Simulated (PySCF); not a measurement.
Gas-phase reaction: 3 CH2FCF3 + 3 C4H8 (1-butene) → 6 CH3CHF2 + 2 C3H3 (propargyl)

Computed with PySCF and rigid-rotor harmonic-oscillator thermochemistry at 1 bar. S°(298 K) at PBE0/def2-TZVP differs from the NASA 1993 table for C4H8 (1-butene) (-15 J/mol/K); whether the harmonic model or the table's entry is off was not settled. † marks an energy on the PBE0/def2-TZVP geometry and frequencies; other levels use their own. Open shells (unrestricted): C3H3 (propargyl) (multiplicity 2); the rest are closed-shell singlets. The harmonic model lacks anharmonicity and excited electronic states, which grow with temperature; levels with a mode under 35 cm⁻¹ are left out. Internal rotation in CH2FCF3, C4H8 (1-butene), CH3CHF2 is treated as a harmonic vibration of one conformer, which makes the entropy rough. Warning, spin contamination: C3H3 (propargyl) (HF/def2-TZVP†).

ΔH° and ΔS° at 298 K: HF/def2-TZVP† 246 kJ, 368 J/K; M06-2X/def2-TZVP† 409 kJ, 368 J/K; PBE/def2-SVP 432 kJ, 364 J/K; PBE/def2-TZVP† 364 kJ, 368 J/K; PBE0/def2-TZVP 390 kJ, 368 J/K; r2SCAN/def2-TZVP† 360 kJ, 368 J/K.

### Question
With the heat capacities included, give log10 K (1 bar) at 600, 800, 1000, 1200, 1800 K from HF/def2-TZVP†, M06-2X/def2-TZVP†, PBE/def2-SVP, PBE/def2-TZVP†, PBE0/def2-TZVP, r2SCAN/def2-TZVP†.

### Answer
| T (K) | HF/def2-TZVP† | M06-2X/def2-TZVP† | PBE/def2-SVP | PBE/def2-TZVP† | PBE0/def2-TZVP | r2SCAN/def2-TZVP† |
|---|---|---|---|---|---|---|
| 600 | -2.0 | -16.2 | -18.5 | -12.3 | -14.5 | -12.0 |
| 800 | 3.3 | -7.3 | -9.1 | -4.3 | -6.0 | -4.1 |
| 1000 | 6.5 | -2.0 | -3.5 | 0.4 | -1.0 | 0.6 |
| 1200 | 8.6 | 1.5 | 0.2 | 3.5 | 2.4 | 3.6 |
| 1800 | 11.9 | 7.2 | 6.2 | 8.5 | 7.8 | 8.6 |
